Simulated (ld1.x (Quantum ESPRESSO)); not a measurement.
# PBE TM dataset for O, non-relativistic all-electron reference.

ld1.x (Quantum ESPRESSO) 7.5 input, shortened:

```
&input
   title='O', zed=8., rel=0, dft='PBE', iswitch=3,
   config='[He] 2s1.75 2p4.25 3d-2'
 /
 &inputp
   pseudotype=2, tm=.true., lloc=0,
   nlcc=.false.
 /
3
2P  2  1   4.25   0.00  1.30  1.30  0.0
3D  3  2  -2.00   0.20  1.20  1.20  0.0
2S  1  0   1.75   0.00  0.30  0.30  0.0
 &test
   configts(1)='2s1.75 2p4.25'
 /
```

All-electron outer shells of the reference configuration (PBE, non-relativistic, ld1.x):

```csv
shell,level (eV),outermost node (bohr),outermost maximum (bohr)
2s,-24.03,0.28,0.87
2p,-9.14,–,0.82
```

(1) Does this generation succeed?

Results:

(1) No. ld1.x (Quantum ESPRESSO) 7.5 stopped with "run_pseudo: Errors in PS-KS equation": the pseudo-atom solver did not find the valence states with the expected number of nodes, which is the usual sign of a ghost state. Before that it printed "Warning: n=1, l=0 expected 0 nodes, found 1".

Run time: the calculation behind this lasted 0.97 s of wall time on one thread (processor not recorded).
